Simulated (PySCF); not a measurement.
Highest harmonic wavenumber (cm⁻¹) of eight halogen compounds: PBE-D3(BJ) beside B3LYP-D3(BJ), computed with PySCF for isolated molecules in the bases named; differences from unrounded values. The eight are the first of their class met in an unordered collection, after screening for sound electronic states; none was chosen by its value. Each level has its own optimised geometry.

| molecule | basis | B3LYP-D3(BJ) | PBE-D3(BJ) | difference |
|---|---|---|---|---|
| fluoromethane (CH3F), SMILES FC | def2-TZVP | 3111 | 3039 | -72 |
| Br₂, SMILES BrBr | def2-TZVP | 313 | 313 | -1 |
| (1S)-2,2-difluorocyclopropan-1-ol (C3H4F2O), SMILES O[C@H]1CC1(F)F | def2-SVP | 3787 | 3663 | -124 |
| C4H7FO, SMILES O(/C=C\F)CC | def2-SVP | 3225 | 3148 | -76 |
| C₄H₇FO, SMILES C1[C@@H](F)[C@]1(C)O | def2-SVP | 3790 | 3673 | -117 |
| C₅H₇FO, SMILES C[C@H]1CO/C1=C\F | def2-SVP | 3215 | 3139 | -77 |
| C4H2Cl3F, SMILES C=C=C(Cl)C(F)(Cl)Cl | def2-SVP | 3205 | 3137 | -68 |
| C5H7FO, SMILES C=C1C[C@@](C)(F)O1 | def2-SVP | 3269 | 3212 | -57 |

PBE-D3(BJ) lies below B3LYP-D3(BJ) in 8 and above it in 0 of the eight; the mean signed difference is -74 and the largest -124 cm⁻¹.
